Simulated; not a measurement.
All-electron atom: the antimony ion Sb4+ in [Ar] 3d10 4s2 4p5.5 4d10 5s1 5d0.5 (fractional occupations, a model configuration).

Calculated with a radial shooting solver on a logarithmic mesh with Libxc functionals: Dirac Kohn-Sham, revPBE, spin-unpolarised, spherical densities, point nucleus; open shells fill j = l - 1/2 first.

Energy parts (hartree):
part                        energy
total                  -6478.14261
kinetic                 6836.50920
electron-nucleus      -15646.68531
Hartree                 2501.33237
exchange-correlation    -169.29886

Orbitals (lengths in bohr, moments of r in powers of bohr; r(max) is where P^2 peaks):
| orbital | occ. | eigenvalue (hartree) | <r^2> | <1/r> | <r^4> | r(max) | small-component weight |
|---|---|---|---|---|---|---|---|
| 1s1/2 | 2 | -1114.900 | 0.001094 | 54.33 | 3.124e-06 | 0.01834 | 3.52e-02 |
| 2s1/2 | 2 | -171.1706 | 0.01767 | 12.63 | 0.0005385 | 0.1038 | 7.47e-03 |
| 2p1/2 | 2 | -160.2424 | 0.01311 | 12.61 | 0.0003461 | 0.07983 | 7.49e-03 |
| 2p3/2 | 4 | -150.9875 | 0.01441 | 11.70 | 0.0004096 | 0.08444 | 7.14e-03 |
| 3s1/2 | 2 | -35.04012 | 0.1247 | 4.478 | 0.02374 | 0.3001 | 2.18e-03 |
| 3p1/2 | 2 | -30.57533 | 0.1196 | 4.387 | 0.02290 | 0.2865 | 2.12e-03 |
| 3p3/2 | 4 | -28.86679 | 0.1279 | 4.165 | 0.02611 | 0.2969 | 2.02e-03 |
| 3d3/2 | 4 | -20.99054 | 0.1091 | 4.014 | 0.02193 | 0.2426 | 1.91e-03 |
| 3d5/2 | 6 | -20.63544 | 0.1115 | 3.956 | 0.02285 | 0.2455 | 1.88e-03 |
| 4s1/2 | 2 | -7.25589 | 0.7009 | 1.777 | 0.7251 | 0.7220 | 6.03e-04 |
| 4p1/2 | 2 | -5.73972 | 0.7794 | 1.665 | 0.9265 | 0.7445 | 5.44e-04 |
| 4p3/2 | 3.5 | -5.41993 | 0.8326 | 1.595 | 1.058 | 0.7686 | 5.15e-04 |
| 4d3/2 | 4 | -3.00407 | 1.144 | 1.340 | 2.219 | 0.8349 | 3.81e-04 |
| 4d5/2 | 6 | -2.95581 | 1.169 | 1.323 | 2.319 | 0.8436 | 3.74e-04 |
| 5s1/2 | 1 | -1.91154 | 4.098 | 0.6849 | 24.16 | 1.744 | 1.26e-04 |
| 5d3/2 | 0.5 | -0.95963 | 9.441 | 0.4444 | 130.6 | 2.613 | 6.19e-05 |
| 5d5/2 | 0 | -0.95375 | 9.569 | 0.4413 | 134.1 | 2.634 | 6.14e-05 |

The highest occupied level is 5d3/2 at -26.113 eV. The density falls to 0.001 e/bohr^3 at r = 3.62 bohr.

The calculation behind this took 0.17 s of wall time on one thread (processor not recorded).
